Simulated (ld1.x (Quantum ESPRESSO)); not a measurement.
Results of a calculation; reference values are marked as such.
**Pseudopotentials across the periodic table**

Generated with ld1.x 7.5 (TM, RRKJ, ultrasoft, PAW), atompaw 4.2 or ONCVPSP 4.0.1. The cutoff is in Ry: for ld1.x and atompaw files where the sum of valence levels is converged to 10 mRy in a Bessel basis, for ONCV files where the hardest occupied wave has 1 mHa per electron of residual kinetic energy. The error is the largest all-electron minus pseudo excitation energy over each file’s own test configurations (ionisations up to +4, promotions, holes and added fractions of an electron), all of which were solved. The labels leave out finer settings (local radius, basis sizes, second energies), which also bear on the numbers. Spin-polarised tests are not counted. The rows are a selection from randomly drawn settings: files with unsolved tests, undetermined cutoffs or missed reference levels are left out.

A true bound ghost makes a file unfit for plane-wave use even where its test errors are small: the radial tests pick states by their node count and pass the ghost by.

| element | potential | cutoff (Ry) | largest error (meV) | bound ghosts |
| --- | --- | --- | --- | --- |
| P | TM, PBEsol, scalar-relativistic, rc 1.70/1.55 (sp), local smoothed, core correction yes, reference 3s2 3p3 | 18 | +97 | none |
| Cl | RRKJ, PBE, scalar-relativistic, rc 1.20/1.20/1.10 (spd), local s, core correction yes, reference 3s2 3p5 | 50 | +199 | none |
| Ti | ultrasoft, PBE, scalar-relativistic, rc 2.95/3.80/1.65 (spd), local smoothed, core correction no, reference 3d3 4s1 4p0 | 35 | -381 | p |
| As | ultrasoft, LDA (PZ), fully relativistic, rc 1.55/2.40/1.40 (spd), local smoothed, core correction yes, reference 3d10 4s2 4p3 | 60 | -603 | none |
| Br | TM semilocal, PBE, scalar-relativistic, rc 1.15/1.30/1.30 (spd), local d, core correction yes, reference 4s2 4p5 | 100 | -32 | none |
| Po | TM, PBE, scalar-relativistic, rc 1.62/2.05/1.75 (spd), local p, core correction no, reference 6s2 6p2 | 35 | +133 | d |
| Np | TM, LDA (PZ), fully relativistic, rc 2.80/3.85/3.70/1.60 (spdf), local s, core correction no, reference 5f4 6d1 7s2 7p0 | 100 | -468 | none |

Fill in the row for Hg: TM, LDA (PZ), fully relativistic, rc 2.10/2.55/1.85 (spd), local s, core correction no, reference 5d10 6s2 6p0.

cutoff 50 Ry, largest error -258 meV, bound ghosts: none.

Fill in the row for Ir: TM, PBEsol, scalar-relativistic, rc 2.00/3.70/1.25 (spd), local smoothed, core correction yes, reference 5d7 6s1.75 6p0.25.

cutoff 40 Ry, largest error -95 meV, bound ghosts: s.

Fill in the row for F: ultrasoft, PBE, scalar-relativistic, rc 0.70/1.10 (sp), local smoothed, core correction yes, reference 2s2 2p5.

cutoff 70 Ry, largest error +1198 meV, bound ghosts: none.

Run times: 10 timed runs behind this needed 0.71 to 3.1 s of wall time each (median 1.7 s), on one thread (processor not recorded).
